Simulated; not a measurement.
Reaction (ligand exchange at the Si–C bond): `N[SiH2]C(F)F` + `BO` → `BO[SiH2]N` + difluoromethane

Gas-phase electronic energies from the program, PBE0-D4/def2-TZVP geometries. CCSD(T)/CBS adds triple-zeta CCSD(T) − MP2 to the extrapolated MP2 energy (def2 sets, frozen cores). This one scheme is used for every species. Functionals use def2-TZVPP. One conformer a species, not always the lowest.

`N[SiH2]C(F)F`:

Cartesian coordinates in Å:
```
N -1.517 -0.166 0.640
Si -0.356 -0.162 -0.613
C 1.332 0.375 0.120
F 1.689 -0.497 1.118
F 2.310 0.320 -0.834
H -1.488 -0.828 1.397
H -2.440 0.207 0.498
H -0.098 -1.475 -1.263
H -0.784 0.843 -1.617
H 1.352 1.382 0.554
```

`BO`:

Cartesian coordinates in Å:
```
B -0.296 0.029 0.298
O 0.204 0.077 -0.952
H -1.459 0.279 0.424
H 0.409 -0.253 1.230
H 1.141 -0.132 -0.999
```

`BO[SiH2]N`:

```xyz
10

B    -0.368    1.179    1.638
O    -0.411    0.912    0.321
Si    0.535   -0.053   -0.652
N    -0.277   -1.393   -1.308
H     0.482    0.679    2.330
H    -1.193    1.921    2.096
H     1.662   -0.550    0.173
H     0.958    0.821   -1.768
H    -0.935   -1.294   -2.063
H    -0.453   -2.222   -0.766
```

`FCF`:

Z-matrix (Å, degrees):
```
C
F 1 1.351
F 1 1.351 2 108.6
H 1 1.093 2 108.8 3 118.2
H 1 1.094 2 108.8 3 -118.2
```

Is it downhill or uphill in electronic energy at CCSD(T)/CBS, and by how much? (Estimate.)

Computed: Downhill: ΔE = -1.37 eV.

What do these levels give: B97M-V, B2PLYP, revPBE, RPA@PBE/def2-TZVPP, CCSD(T)/def2-TZVPP, MP2/def2-QZVPP? (Best estimate.)

The program gave: B97M-V -1.39, B2PLYP -1.39, revPBE -1.18, RPA@PBE/def2-TZVPP -1.35, CCSD(T)/def2-TZVPP -1.39, MP2/def2-QZVPP -1.43 eV.

Largest T1 diagnostic among the species: 0.014.

Leaving LDA and LC-ωPBE aside and taking each functional with its dispersion term where it has one, the values, not all of them listed here, spread over 0.27 eV, from BHLYP-D4 to revPBE-D4. In def2-TZVPP, CCSD(T) changes the Hartree–Fock value by +0.20 eV (the triples alone add +0.03 eV) and MP2 changes it by +0.14 eV. At CCSD(T), def2-SVP lies +0.08 eV from the extrapolated value and def2-TZVPP −0.02 eV.

Wall times of runs on species here (5 to 10 atoms): revPBE-D4/def2-TZVPP single point (4 runs), 0.4 to 2.1 s each on 2 to 4 threads; PBE0-D4/def2-TZVPP single point (4 runs), 0.45 to 2.8 s each on 2 to 4 threads; BHLYP-D4/def2-TZVPP single point (4 runs), 0.5 to 2.7 s each on 2 to 4 threads; PBE0-D4/def2-TZVP relaxation (4 runs), 2.4 to 43 s each on 2 to 4 threads; CCSD(T)/def2-QZVPP single point (2 runs), 17 to 37 s each on 2 threads; PBE0-D4/def2-TZVP vibrational analysis (4 runs), 7 s to 1.9 min each on 2 to 4 threads. They ran on AMD EPYC 7B13 or Arm Neoverse V2 (where recorded). Some hosts were shared, and the program was a development build.
